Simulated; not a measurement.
The numbers below are computed, except where a source is named.
Si III, 12 electrons, occupied as [He] 2s2 2p5 3s2 3d1 (not the ground configuration).

Code: a radial shooting solver on a logarithmic mesh with Libxc functionals. Model: Dirac Kohn-Sham, PBE, spin-unpolarised, spherical densities, point nucleus; open shells fill j = l - 1/2 first.

Energy parts (eV):
part                      energy
total                  -7746.689
kinetic                 7771.892
electron-nucleus      -18060.272
Hartree                 3063.677
exchange-correlation    -521.985

Orbitals (lengths in bohr, moments of r in powers of bohr):
| orbital | occ. | eigenvalue (eV) | <r^4> |
|---|---|---|---|
| 1s1/2 | 2 | -1841.895 | 0.0007178 |
| 2s1/2 | 2 | -183.1655 | 0.2380 |
| 2p1/2 | 2 | -140.9480 | 0.2296 |
| 2p3/2 | 3 | -140.2413 | 0.2327 |
| 3s1/2 | 2 | -33.8540 | 21.32 |
| 3d3/2 | 1 | -13.4018 | 106.0 |
| 3d5/2 | 0 | -13.3986 | 106.1 |

The highest occupied level is 3d3/2 at -13.402 eV. Summed over all electrons, <r^2> = 17.35 bohr^2, which gives a Langevin (diamagnetic) susceptibility term of -13.7 x 10^-6 cm^3/mol.

Run on one thread of a shared host, so times are rough (Intel(R) Xeon(R) Platinum 8375C CPU @ 2.90GHz): 0.07 s of CPU time, 0.07 s wall, 13 iterations on 2476 mesh points.
